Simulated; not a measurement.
Species: the nitrogen ion N3+. Configuration: [He] 2s2.

Method: non-relativistic Kohn-Sham, PBE, spin-polarised, spherical densities, point nucleus; computed with a radial shooting solver on a logarithmic mesh with Libxc functionals.

Energy parts (hartree):
part                      energy
total                  -51.13047
kinetic                 51.04164
electron-nucleus      -111.43933
Hartree                 14.44365
exchange-correlation    -5.17643

Orbitals (lengths in bohr, moments of r in powers of bohr):
orbital,occ.,eigenvalue (hartree),<1/r>,<r^2>,<r^4>,<r>
1s,2,-16.55864,6.645,0.07091,0.01315,0.2291
2s,2,-2.50195,1.314,1.437,3.560,1.106
2p,0,-2.09756,1.236,1.309,3.390,1.035

The highest occupied level is 2s at -68.081 eV. The electron density at the nucleus is 212.4 e/bohr^3. Summed over all electrons, <r^2> = 3.016 bohr^2, which gives a Langevin (diamagnetic) susceptibility term of -2.39 x 10^-6 cm^3/mol.

The run behind this needed 1 s of wall time on one thread (processor not recorded).
